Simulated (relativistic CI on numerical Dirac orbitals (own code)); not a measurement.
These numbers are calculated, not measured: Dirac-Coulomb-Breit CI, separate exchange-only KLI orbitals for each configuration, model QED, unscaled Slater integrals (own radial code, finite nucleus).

The strongest absorption lines from the ground level of an ion, among the configurations computed and to levels below about 354 eV (vacuum wavelength in nm, gf): 3.5176 (2.4), 4.8320 (5.9), 4.8362 (2.8), 4.8696 (3.7), 5.4080 (27), 5.4090 (5.8), 5.4137 (7.8), 5.4424 (18).

Q: Which ion is it?
A. Md XXV
B. Db XXXI
C. Db XXIX
D. Bh XXXI

A: C. Db XXIX has 77 electrons and the ground level 5s2 5p6 5d9 2D_5/2; the strongest line goes to 5s2 5p6 5d8 5f 2F°_7/2. The pattern of lines fixes the number of electrons, and along that sequence the line energies rise steadily with the charge (about as its square where n changes within one kind of shell, about linearly where n is kept but much faster in heavy ions where fine structure, which grows about as Z⁴, sets the gap, and irregularly where shells cross), which fixes Z. Configurations outside the model, such as inner-shell arrays, can give stronger lines. At this charge energies of transitions that change n are usually good to better than 1 %, and those within a shell (Δn = 0) to a few per cent.

LS names give the leading component of a level, which can be under half, so a name can repeat, a term be missing and a line seem to break the LS rules.

Cost: the calculation behind this took 2.5 s of wall time on one thread of Arm Neoverse V2. The host was shared with other jobs.
